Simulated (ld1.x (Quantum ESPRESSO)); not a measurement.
Results of a calculation; reference values are marked as such.
# Hardness and transferability of assorted potentials

Generated with ld1.x 7.5 (TM, RRKJ, ultrasoft, PAW), atompaw 4.2 or ONCVPSP 4.0.1. The cutoff is in Ry: for ld1.x and atompaw files where the sum of valence levels is converged to 10 mRy in a Bessel basis, for ONCV files where the hardest occupied wave has 1 mHa per electron of residual kinetic energy. The error is the largest all-electron minus pseudo excitation energy over each file’s own test configurations (ionisations up to +4, promotions, holes and added fractions of an electron), all of which were solved. The labels leave out finer settings (local radius, basis sizes, second energies), which also bear on the numbers. Spin-polarised tests are not counted. The rows are a selection from randomly drawn settings: files with unsolved tests, undetermined cutoffs or missed reference levels are left out.

A true bound ghost makes a file unfit for plane-wave use even where its test errors are small: the radial tests pick states by their node count and pass the ghost by.

| element | potential | cutoff (Ry) | largest error (meV) | bound ghosts |
| --- | --- | --- | --- | --- |
| B | TM, PBEsol, scalar-relativistic, rc 1.40/1.85 (sp), local smoothed, core correction yes, reference 2s2 2p0 | 21 | +43 | none |
| C | TM, PBE, scalar-relativistic, rc 1.20/2.05/1.65 (spd), local s, core correction yes, reference 2s2 2p2 | 35 | +614 | none |
| Sb | TM, PBE, scalar-relativistic, rc 1.60/1.65 (sp), local s, core correction yes, reference 5s2 5p3 | 50 | -519 | p |
| Nd | TM, PBEsol, scalar-relativistic, rc 2.30/2.15/2.30/1.55 (spdf), local d, core correction yes, reference 4f4 5s2 5p6 5d0 6s0 6p0 | 160 | -1755 | none |
| Am | TM, PBE, scalar-relativistic, rc 1.70/1.75/4.15/1.55 (spdf), local p, core correction no, reference 5f7 6s2 6p6 6d0 7s0 7p0 | 110 | +214 | none |

Q: Fill in the row for Os: TM, PBE, scalar-relativistic, rc 2.64/4.36/1.64 (spd), local s, core correction no, reference 5d6 6s1.75 6p0.25.

A: cutoff 35 Ry, largest error -43 meV, bound ghosts: none.

Q: Fill in the row for W: PAW, LDA (PZ), scalar-relativistic, rc 3.15/4.10/1.45/1.05 (spdf), local smoothed, core correction yes, reference 4f14 5d4 6s1.5 6p0.

A: cutoff 200 Ry, largest error -2032 meV, bound ghosts: none.

Run times: 7 timed runs behind this needed 0.76 to 2.5 s of wall time each (median 1.6 s), on one thread (processor not recorded).
